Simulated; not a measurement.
A set of 12 reactions (ligand exchange), with CCSD(T)/CBS values in kJ/mol:

| reaction | ΔE |
| --- | --- |
| `N[SiH2][SiH](O)S` + `[SH][GeH3]` → `N[SiH2][S][GeH3]` + `O[SiH2]S` | -85.4 |
| `CBC[SiH2]O` + `[OH][AlH2]` → `O[SiH2][O][AlH2]` + `CBC` | -115.4 |
| `CC(C)[O][Sn][F]` + H₂S → `CC(C)[O][Sn][SH]` + H–F | 12.2 |
| `[F][Sn]([F])([F])[I]` + HCl → `[F][Sn]([F])([F])[Cl]` + HI | 35.3 |
| `C[SiH](Cl)CN` + HBr → `C[SiH](Cl)Br` + CH₃NH₂ | -104.4 |
| `CC(C)(C)[NH][Sn]([Cl])([Cl])[Cl]` + `O[Si](O)(O)O` → `O[Si](O)(O)[O][Sn]([Cl])([Cl])[Cl]` + `CC(C)(C)N` | -21.3 |
| `N[Si](F)(F)Cl` + CH₃SH → `CS[Si](F)(F)Cl` + NH₃ | 10.9 |
| `O[B-]1(O)OC=CC=[O+]1` + H₂S → `OB(O)S` + `O=C/C=C\O` | 34.0 |
| `NCB(O)Cl` + NH₃ → `NCB(N)O` + HCl | -29.5 |
| `C[CH](C)[Ga]([CH3])[Cl]` + HCl → `[CH3][Ga]([Cl])[Cl]` + `CCC` | -137.0 |
| `[SiH3][SiH]1BN1` + H₂S → `S[SiH]1BN1` + SiH₄ | -63.4 |
| `[SiH3][SiH2]O[SiH2]S` + `O=CO` → `O=CO[SiH2][SiH3]` + `O[SiH2]S` | 19.5 |

Calculated with an electronic-structure code (gas phase, PBE0-D4/def2-TZVP geometries, no zero-point term in ΔE). CCSD(T)/CBS adds triple-zeta CCSD(T) − MP2 to the extrapolated MP2 energy (def2 sets, frozen cores). This one scheme is used for every species. DFT in def2-TZVPP. def2 core potentials past Kr. For Br, Ga, Ge, I, Sn outer-core shells are correlated without core-valence functions, which leaves a few kJ/mol of doubt a bond. Scalar relativity is left out up to krypton. Each species was taken in one conformer, which may not be the lowest.

Q: Give the mean, mean absolute and largest difference (level minus CCSD(T)/CBS, kJ/mol) for: PBE-D4, r2SCAN-D4, PBE0-D4, ωB97X-V, B2PLYP, PBE, r2SCAN, PBE0, HF/def2-TZVPP, SCS-MP2/def2-TZVPP, CCSD/def2-TZVPP, CCSD(T)/def2-TZVPP, HF/def2-QZVPP, CCSD/CBS(def2). (Estimate.)

A: the program gave:
```csv
level,mean,mean absolute,largest
PBE-D4,1.7,6.4,16.2
r2SCAN-D4,-0.6,3.3,-11.7
PBE0-D4,0.5,4.5,10.4
ωB97X-V,0.6,4.6,15.9
B2PLYP,-2.0,4.8,-14.3
PBE,0.2,7.2,-19.7
r2SCAN,-1.2,3.8,-14.2
PBE0,-0.9,4.6,-13.8
HF/def2-TZVPP,-6.6,15.1,-42.4
SCS-MP2/def2-TZVPP,-1.8,3.4,-7.0
CCSD/def2-TZVPP,0.1,4.5,-9.6
CCSD(T)/def2-TZVPP,0.5,2.8,-9.1
HF/def2-QZVPP,-6.6,15.8,-42.3
CCSD/CBS(def2),-0.3,2.1,4.4
```

The largest T1 diagnostic in the set is 0.018, for `O=C/C=C\O` (customary mark 0.02).

CCSD(T)/CBS is a level of theory with its own doubt, and the functionals carry their triple-zeta basis error, so these figures describe this set and don't rank the functionals.

Wall-clock times of runs on species here (2 to 19 atoms): PBE-D4/def2-TZVPP single point (42 runs), 0.2 to 13 s each on 2 to 6 threads, plus one NVIDIA H100 GPU for 6 of the runs; wB97X-V/def2-TZVPP single point (42 runs), 0.4 to 51 s each on 2 to 6 threads, plus one NVIDIA H100 GPU for 6 of the runs; MP2/def2-QZVPP single point (30 runs), 4.4 to 70 s each on 2 to 6 threads, plus one NVIDIA H100 GPU for 6 of the runs; PBE0-D4/def2-TZVP vibrational analysis (33 runs), 1.2 s to 6.4 min each on 2 to 5 threads, plus one NVIDIA H100 GPU for 2 of the runs. They ran on various AMD EPYC, Arm Neoverse and Intel Xeon processors (where recorded). Some hosts and some GPUs were shared with other jobs. The program was a development build.
